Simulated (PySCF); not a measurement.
FK (SMILES [F][K]), singlet, at a GFN2-xTB geometry (such geometries of metal compounds can be far from the true shape).

Input for PySCF:
```python
from pyscf import gto, scf
from pyscf.prop import polarizability

mol = gto.Mole()
mol.atom = '''
    K    -0.00000000   -0.00000000   -0.64992718
    F     0.00000000    0.00000000    1.37206849
'''
mol.basis = 'def2-svpd'
mol.verbose = 3
mol.build()

mf = scf.RHF(mol)
mf.kernel()
alpha = mf.Polarizability().polarizability()[2, 2]
print('alpha_zz =', alpha)
```

Question: Give the HOMO-LUMO gap at the level HF/def2-SVPD, polarisability run with PySCF.

Answer: 11.55 eV

Question: Estimate the nuclear repulsion energy that HF/def2-SVPD, polarisability returns for this input.

Answer: 44.7525 Eh

Question: What is the computed HOMO energy (HF/def2-SVPD, polarisability)?

Answer: -11.66 eV

Question: What is the computed total energy (HF/def2-SVPD, polarisability)?

Answer: -698.474587 Ha
